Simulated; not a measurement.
Reaction (formal exchange of groups at the Si–C bond): `B[SiH2]C(F)Cl` + `N=CF` → `B[SiH2]C=N` + `FC(F)Cl`

Computed with an electronic-structure code on PBE0-D4/def2-TZVP structures; ΔE is electronic, products minus reactants. CBS: MP2 limit from def2 TZ/QZ plus the TZ coupled-cluster correction, frozen cores. This one scheme is used for every species. DFT in def2-TZVPP. B3LYP here is the variant with VWN-RPA as its local correlation; programs differ in this. One conformer a species, not always the lowest.

Question: Is it downhill or uphill in electronic energy at CCSD(T)/CBS, and by how much? (Best estimate.)

Answer: The calculation gave: Uphill: ΔE = +0.09 eV.

Question: What do these levels give: PBE0-D4, B3LYP-D4, B2PLYP, HF/def2-TZVPP, CCSD/def2-TZVPP, HF/CBS(def2)? (An estimate is asked.)

Answer: the program gave: PBE0-D4 0.10, B3LYP-D4 0.12, B2PLYP 0.10, HF/def2-TZVPP 0.06, CCSD/def2-TZVPP 0.07, HF/CBS(def2) 0.07 eV.

Largest T1 diagnostic among the species: 0.014.

Wall-clock times of runs on species here: CCSD(T)/def2-TZVPP single point (4 runs), 5.5 s to 2.3 min each. They ran on 2 to 4 threads of Arm Neoverse V1 or Arm Neoverse V2 (where recorded). Some shared hosts; development build.
